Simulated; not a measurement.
Kinetic energies: the exact non-interacting value of the Kohn-Sham orbitals and orbital-free approximations, in hartree. Species: Sn2+ [Kr] 4d10 5s2; Sb4+ [Kr] 4d10 5s1; Sr [Kr] 5s2; Fr [Rn] 7s1; Rf2+ [Rn] 5f14 7s2. Calculated with a radial shooting solver on a logarithmic mesh with Libxc functionals: non-relativistic Kohn-Sham, PBE, spin-polarised, spherical densities, point nucleus. Every spin shell is full or empty, so the densities are truly spherical. Functionals are evaluated on that one density, not self-consistently.

functional,Sn2+,Sb4+,Sr,Fr,Rf2+
exact,6021.76,6309.72,3131.29,22474.8,34334.7
Thomas-Fermi,5703.4,5977.8,2950.9,21469,32883
von Weizsacker,2503.0,2607.3,1425.5,7733.7,11124
TF + vW,8206.4,8585.1,4376.4,29202,44006
TF + vW/9,5981.5,6267.5,3109.3,22328,34119
LC94,6026.4,6314.3,3133.1,22484,34349
APBEK,6029.6,6317.6,3135.4,22489,34354
revAPBEK,6040.3,6328.8,3141.9,22518,34395
Perdew 92,5982.0,6268.0,3109.6,22330,34121
Thakkar,5987.8,6273.6,3116.2,22298,34046
Pearson,5966.9,6252.3,3099.3,22296,34076
LKT,7177.9,7513.2,3799.4,25942,39289
PG1,6930.2,7255.3,3658.6,25176,38187

Run times: 5 timed runs behind this took 0.28 to 0.52 s of wall time each (median 0.31 s), on one thread (processor not recorded).
